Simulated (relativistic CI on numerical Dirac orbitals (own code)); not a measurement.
# What each ingredient does to the levels of Fr⁷¹⁺

Base calculation: Dirac-Coulomb-Breit CI, KLI orbitals optimised for each configuration, a model potential for QED, unscaled Slater integrals.

CI space (outside the closed core [Ne]): 3s2 3p4, 3s2 3p3 3d, 3s 3p5, 3p6, 3s 3p4 3d, 3s 3p3 3d2, 3p5 3d, 3s2 3p2 3d 4p, 3s2 3p3 4s, 3s 3p3 3d 4s, 3p5 4s, 3s2 3p3 4p, 3s2 3p2 3d2, 3s2 3p 3d3, 3s 3p2 3d3, 3s2 3p 3d2 4s, 3s2 3p 3d2 4p, 3p4 3d2, 3p3 3d3, 3p3 3d2 4s, 3p3 3d2 4p. Double excitations out of closed p, d and f shells are left out; levels of such configurations are missing from the list, as are those of other unlisted configurations, and high levels can miss mixing partners.

Variants: (1) Breit term removed; (2) only the first 3 configurations. Shifts of the energy above 3s2 3p4 3P_2, in eV, for the lowest level and the first level of each name with at least 55 % of one term (blank where a level changes its place among those of its configuration and J or its character, or is not in the variant):

| Level | Base | Δ(1) | Δ(2) |
| --- | --- | --- | --- |
| 3s2 3p4 3P_2 | 0.00 | 0.00 | 0.00 |
| 3s2 3p4 1S_0 | 24.67 | -0.98 | +1.44 |
| 3s2 3p3 3d 3P°_0 | 300.76 | +0.63 | -1.90 |
| 3s2 3p2 3d2 3P_0 | 624.14 | +1.80 |  |
| 3s2 3p4 3P_1 | 770.57 | +7.28 | +1.80 |
| 3s2 3p4 1D_2 | 781.88 | +8.15 | +2.22 |
| 3s 3p5 3P°_2 | 1009.87 | +1.82 | -0.37 |
| 3s2 3p3 3d 3G°_5 | 1235.69 | +16.30 | -1.61 |
| 3s2 3p3 3d 1S°_0 | 1240.64 | +13.49 | +0.31 |
| 3s 3p4 3d 3P_0 | 1330.32 | +4.03 |  |

At this charge energies of transitions that change n are usually good to better than 1 %, and those within a shell (Δn = 0) to a few per cent.

Ionisation energy from the two ground configurations alone: base 8802.21 eV; Breit term removed 8812.53 eV. The NIST ASD value (theoretical) is 8800 eV.

LS names give the leading component of a level, which can be under half, so a name can repeat, a term be missing and a line seem to break the LS rules.

Timing: 3 timed runs behind this took 0.08 to 1.9 s of wall time each, on one thread of Arm Neoverse V2. The hosts were shared with other jobs.
